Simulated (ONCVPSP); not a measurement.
Debugging a pseudopotential input (Cd, ONCVPSP 4.0.1)

Command:

```bash
oncvpsp.x < Cd.dat > Cd.out
```

Input:

```
# ATOM AND REFERENCE CONFIGURATION
# atsym  z   nc   nv     iexc    psfile
  Cd 48.00    6    3        4      upf
#
#   n    l    f
    1    0    2.00
    2    0    2.00
    2    1    6.00
    3    0    2.00
    3    1    6.00
    3    2   10.00
    4    0    2.00
    4    1    6.00
    4    2   10.00
#
# PSEUDOPOTENTIAL AND OPTIMIZATION
# lmax
    2
#
#   l,   rc,      ep,       ncon, nbas, qcut
    0    1.50    0.00    4    7    9.20
    1    1.35    0.00    3    8    9.20
    2    1.05    0.00    4    7    8.90
#
# LOCAL POTENTIAL
# lloc, lpopt,  rc(5),   dvloc0
    4    5    0.85    0.00
#
# VANDERBILT-KLEINMAN-BYLANDER PROJECTORs
# l, nproj, debl
    0    2    1.80
    1    2    1.60
    2    2    3.10
#
# MODEL CORE CHARGE
# icmod, fcfact, rcfact
    4    0.65    0.00
#
# LOG DERIVATIVE ANALYSIS
# epsh1, epsh2, depsh
   -6.00    5.00    0.04
#
# OUTPUT GRID
# rlmax, drl
    1.00    0.01
#
# TEST CONFIGURATIONS
# ncnf
    4
# nvcnf
#   n    l    f
    4
    4    0    2.00
    4    1    6.00
    4    2   10.00
    5    0    2.00
#
    4
    4    0    2.00
    4    1    6.00
    4    2   10.00
    5    0    1.00
#
    3
    4    0    2.00
    4    1    6.00
    4    2    9.00
#
    4
    4    0    2.00
    4    1    6.00
    4    2   10.00
    5    1    1.00
#
```

This is an input that runs to its end, with one change: rlmax set to 1 bohr. The unchanged file is no sound one. Note: no bound ghost flagged; GHOST(+) flagged for s at 107.1 eV.

Problem. How does the run end?

Solution. The program refuses the input: "test_data: must have rlmax>rcmax".

```
ONCVPSP  (Optimized Norm-Conservinng Vanderbilt PSeudopotential)
scalar-relativistic version 4.0.1

test_data: must have rlmax>rcmax
ERROR: test_data found   1 ERROR; stopping
```
